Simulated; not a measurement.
Z-matrix (Å, degrees):
```
C
B 1 1.574
H 1 1.092 2 116.2
H 1 1.101 2 105.3 3 -117.4
H 1 1.094 2 112.9 3 127.4
C 2 1.574 1 117.9 3 -156.9
B 2 1.652 1 121.0 3 23.1
H 6 1.101 2 105.3 1 85.5
H 6 1.092 2 116.2 1 -157.1
H 6 1.094 2 112.8 1 -29.7
H 7 1.202 2 122.3 1 86.1
H 7 1.202 2 122.3 1 -93.9
```

Total charge 0; spin multiplicity 1.

(1) List the ωB97M-V/def2-TZVPP orbital energies in eV (the Gaussian-basis code of the program). (Best estimate.)

Answers

(1) Computed: Occupied: -280.68, -280.68, -187.39, -187.16, -22.72, -21.65, -17.01, -14.59, -13.99, -13.92, -13.32, -13.10, -11.88, -11.29, -9.95. Lowest empty: 0.43, 1.52, 2.11, 3.48, 3.74, 4.17, 4.25, 4.45.

Wall-clock time of a run on this molecule: wB97M-V/def2-TZVPP single point, 12 s. It ran on 2 threads of Arm Neoverse V2. Shared host; development build.
